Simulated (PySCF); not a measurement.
# 29Si chemical shifts

Calculated, not measured (PySCF 2.14): coordinates at the GFN2-xTB level, PBE0/pcSseg-1 with gauge-including orbitals. Gas phase, relativity neglected, fast rotation and ring inversion assumed for equivalent nuclei, a single conformation.

Shieldings were converted by a linear fit to measured shifts: 29Si: δ = 279.94 − 0.822σ (rms 8.9 ppm, 72 shifts, 25.8 ppm with the 6 outliers that the fit left out vs TMS, solution or neat liquid). A few per cent of atoms miss by over 2 rms, more outside the fitted compound classes.

Task: Give the 29Si shifts of `C#C[C@@H](Cl)[SiH2][Si@H](CCl)OC`, `C#CC(=C=S)[SiH2]C#CC`, `CS[C@@H]1CCO[Si@@H]1O[SiH3]`, `[SiH3]C[SiH2]O[Si@@H]1C=C[SiH2]N1`, `C[S@@](=O)C([SiH3])([SiH3])CC=O`, `C[C@H](C[SiH2]S[SiH3])C(=O)O`, `O=CCO[C@@H]1CC[Si@H](O)C1`, `C=C([Si@@H](O)C[SiH3])[S@@](C)=O`.

Result: 
```
                                                                compound                                              environment  δ (ppm)
[CH:1]#[C:2][C@@H:3]([Cl:4])[SiH2:5][Si@H:6]([CH2:7][Cl:8])[O:9][CH3:10]                       Si6: silicon bonded to C, O, Si, H    -14.6
[CH:1]#[C:2][C@@H:3]([Cl:4])[SiH2:5][Si@H:6]([CH2:7][Cl:8])[O:9][CH3:10]                        Si5: silicon bonded to C, Si, 2 H    -60.0
                                                    C#CC(=C=S)[SiH2]C#CC                               silicon bonded to 2 C, 2 H    -54.6
         [CH3:1][S:2][C@@H:3]1[CH2:4][CH2:5][O:6][Si@@H:7]1[O:8][SiH3:9]   Si7: silicon bonded to C, 2 O, H, in a 5-membered ring    -24.6
         [CH3:1][S:2][C@@H:3]1[CH2:4][CH2:5][O:6][Si@@H:7]1[O:8][SiH3:9]                            Si9: silicon bonded to O, 3 H    -39.8
      [SiH3:1][CH2:2][SiH2:3][O:4][Si@@H:5]1[CH:6]=[CH:7][SiH2:8][NH:9]1                         Si3: silicon bonded to C, O, 2 H    -24.5
      [SiH3:1][CH2:2][SiH2:3][O:4][Si@@H:5]1[CH:6]=[CH:7][SiH2:8][NH:9]1  Si5: silicon bonded to C, N, O, H, in a 5-membered ring    -29.0
      [SiH3:1][CH2:2][SiH2:3][O:4][Si@@H:5]1[CH:6]=[CH:7][SiH2:8][NH:9]1   Si8: silicon bonded to C, N, 2 H, in a 5-membered ring    -36.9
      [SiH3:1][CH2:2][SiH2:3][O:4][Si@@H:5]1[CH:6]=[CH:7][SiH2:8][NH:9]1                            Si1: silicon bonded to C, 3 H    -74.3
      [CH3:1][S@@:2](=[O:3])[C:4]([SiH3:5])([SiH3:6])[CH2:7][CH:8]=[O:9]                            Si6: silicon bonded to C, 3 H    -67.9
      [CH3:1][S@@:2](=[O:3])[C:4]([SiH3:5])([SiH3:6])[CH2:7][CH:8]=[O:9]                            Si5: silicon bonded to C, 3 H    -69.0
         [CH3:1][C@H:2]([CH2:3][SiH2:4][S:5][SiH3:6])[C:7](=[O:8])[OH:9]                         Si4: silicon bonded to C, S, 2 H    -30.9
         [CH3:1][C@H:2]([CH2:3][SiH2:4][S:5][SiH3:6])[C:7](=[O:8])[OH:9]                            Si6: silicon bonded to S, 3 H    -55.7
                                               O=CCO[C@@H]1CC[Si@H](O)C1        silicon bonded to 2 C, O, H, in a 5-membered ring      3.7
   [CH2:1]=[C:2]([Si@@H:3]([OH:4])[CH2:5][SiH3:6])[S@@:7]([CH3:8])=[O:9]                         Si3: silicon bonded to 2 C, O, H    -17.9
   [CH2:1]=[C:2]([Si@@H:3]([OH:4])[CH2:5][SiH3:6])[S@@:7]([CH3:8])=[O:9]                            Si6: silicon bonded to C, 3 H    -72.0
```

Cost: 8 timed runs behind this (PBE0/pcSseg-1 NMR shielding; inputs of 15 to 22 atoms) took 68 s to 2.1 min of wall time each (median 1.7 min), on one thread of Arm Neoverse N1. The hosts were shared with other jobs.
